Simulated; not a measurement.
Initial-state core-level shifts of the berkelium ion Bk2+ when its valence configuration changes from [Rn] 5f9. Calculated with a radial shooting solver on a logarithmic mesh with Libxc functionals: scalar-relativistic Kohn-Sham, BLYP, spin-polarised, spherical densities, finite nucleus; open shells are filled with parallel spins first (spin-orbit coupling, left out, can overturn this in heavy ions); Fermi nuclear charge, rms radius 5.82 fm (estimated from 0.836 A^(1/3) + 0.57 fm). Shifts are changes of the shell-averaged eigenvalues in eV (positive: less bound); the change of the density at the nucleus, which sets a Mossbauer isomer shift, is in e/bohr^3, on a base of 1.055e+07.

| valence | 3s | 4s | 4f | 6s | density at nucleus |
|---|---|---|---|---|---|
| 5f8.5 7p0.5 | -4.073 | -4.060 | -4.069 | -3.246 | +61 |
| 5f8 6d1 | -5.252 | -5.219 | -5.241 | -3.350 | +117 |
| 5f8 6d0.5 7s0.5 | -6.048 | -6.013 | -6.034 | -4.186 | +298 |
| 5f8 7p1 | -8.368 | -8.334 | -8.353 | -6.557 | +128 |
| 5f8 7s1 | -6.862 | -6.823 | -6.844 | -5.036 | +484 |

Cost: 6 timed runs behind this needed 0.37 to 0.4 s of wall time each (median 0.39 s), on one thread (processor not recorded).
